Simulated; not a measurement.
Trend from Ac2+ to Lr2+: ionisation energy by Delta-SCF between NIST ground configurations, and size. All-electron calculation, Dirac Kohn-Sham, PBE, spin-unpolarised, spherical densities, finite nucleus; open shells fill j = l - 1/2 first; Fermi nuclear charge, rms radius of each element as measured or else 0.836 A^(1/3) + 0.57 fm. Program: a radial shooting solver on a logarithmic mesh with Libxc functionals.

Ac2+: configuration [Rn] 7s1; IE (eV) 17.490; NIST (eV) 17.44; kind semi-emp.; -e(HOMO) (eV) 14.631 (7s1/2); outermost 7s1/2; <r> outermost (bohr) 3.71; r at 0.001 e/bohr^3 (bohr) 4.54
Th2+: configuration [Rn] 5f1 6d1; IE (eV) 17.842; NIST (eV) 18.32; kind semi-emp.; -e(HOMO) (eV) 13.725 (5f5/2); outermost 6d3/2; <r> outermost (bohr) 2.82; r at 0.001 e/bohr^3 (bohr) 4.13
Pa2+: configuration [Rn] 5f2 6d1; IE (eV) 18.199; NIST (eV) 18.6; kind semi-emp.; -e(HOMO) (eV) 14.247 (6d3/2); outermost 6d3/2; <r> outermost (bohr) 2.76; r at 0.001 e/bohr^3 (bohr) 4.09
U2+: configuration [Rn] 5f4; IE (eV) 19.476; NIST (eV) 19.8; kind exp.; -e(HOMO) (eV) 13.444 (5f5/2); outermost 6p3/2; <r> outermost (bohr) 1.91; r at 0.001 e/bohr^3 (bohr) 3.85
Np2+: configuration [Rn] 5f5; IE (eV) 20.634; NIST (eV) 19.7; kind semi-emp.; -e(HOMO) (eV) 14.398 (5f5/2); outermost 6p3/2; <r> outermost (bohr) 1.87; r at 0.001 e/bohr^3 (bohr) 3.81
Pu2+: configuration [Rn] 5f6; IE (eV) 21.721; NIST (eV) 21.1; kind semi-emp.; -e(HOMO) (eV) 15.289 (5f5/2); outermost 6p3/2; <r> outermost (bohr) 1.84; r at 0.001 e/bohr^3 (bohr) 3.76
Am2+: configuration [Rn] 5f7; IE (eV) 21.591; NIST (eV) 21.7; kind semi-emp.; -e(HOMO) (eV) 15.084 (5f7/2); outermost 6p3/2; <r> outermost (bohr) 1.81; r at 0.001 e/bohr^3 (bohr) 3.72
Cm2+: configuration [Rn] 5f8; IE (eV) 22.530; NIST (eV) 20.1; kind semi-emp.; -e(HOMO) (eV) 15.848 (5f7/2); outermost 6p3/2; <r> outermost (bohr) 1.78; r at 0.001 e/bohr^3 (bohr) 3.68
Bk2+: configuration [Rn] 5f9; IE (eV) 23.422; NIST (eV) 21.6; kind semi-emp.; -e(HOMO) (eV) 16.571 (5f7/2); outermost 6p3/2; <r> outermost (bohr) 1.75; r at 0.001 e/bohr^3 (bohr) 3.64
Cf2+: configuration [Rn] 5f10; IE (eV) 24.270; NIST (eV) 22.4; kind semi-emp.; -e(HOMO) (eV) 17.257 (5f7/2); outermost 6p3/2; <r> outermost (bohr) 1.72; r at 0.001 e/bohr^3 (bohr) 3.60
Es2+: configuration [Rn] 5f11; IE (eV) 25.078; NIST (eV) 22.7; kind semi-emp.; -e(HOMO) (eV) 17.908 (5f7/2); outermost 6p3/2; <r> outermost (bohr) 1.70; r at 0.001 e/bohr^3 (bohr) 3.56
Fm2+: configuration [Rn] 5f12; IE (eV) 25.850; NIST (eV) 23.2; kind semi-emp.; -e(HOMO) (eV) 18.527 (5f7/2); outermost 6p3/2; <r> outermost (bohr) 1.68; r at 0.001 e/bohr^3 (bohr) 3.53
Md2+: configuration [Rn] 5f13; IE (eV) 26.587; NIST (eV) 24.3; kind semi-emp.; -e(HOMO) (eV) 19.116 (5f7/2); outermost 6p3/2; <r> outermost (bohr) 1.65; r at 0.001 e/bohr^3 (bohr) 3.49
No2+: configuration [Rn] 5f14; IE (eV) 27.292; NIST (eV) 25.8; kind semi-emp.; -e(HOMO) (eV) 19.677 (5f7/2); outermost 6p3/2; <r> outermost (bohr) 1.63; r at 0.001 e/bohr^3 (bohr) 3.46
Lr2+: configuration [Rn] 5f14 7s1; IE (eV) 21.827; NIST (eV) 21.80; kind theory; -e(HOMO) (eV) 18.211 (7s1/2); outermost 7s1/2; <r> outermost (bohr) 3.00; r at 0.001 e/bohr^3 (bohr) 4.03

Reference values: NIST Atomic Spectra Database (exp. = measured, semi-emp. = semi-empirical, theory = theoretical value adopted there). Spin polarisation and multiplet splitting are left out, so open shells lie too high by an amount that depends on their filling.

Beside tabulated values, note that spin-unpolarised runs miss the spin-polarisation part of the exchange energy of open shells.

Timing: 30 timed runs behind this needed 0.16 to 0.19 s of wall time each (median 0.18 s), on one thread (processor not recorded).
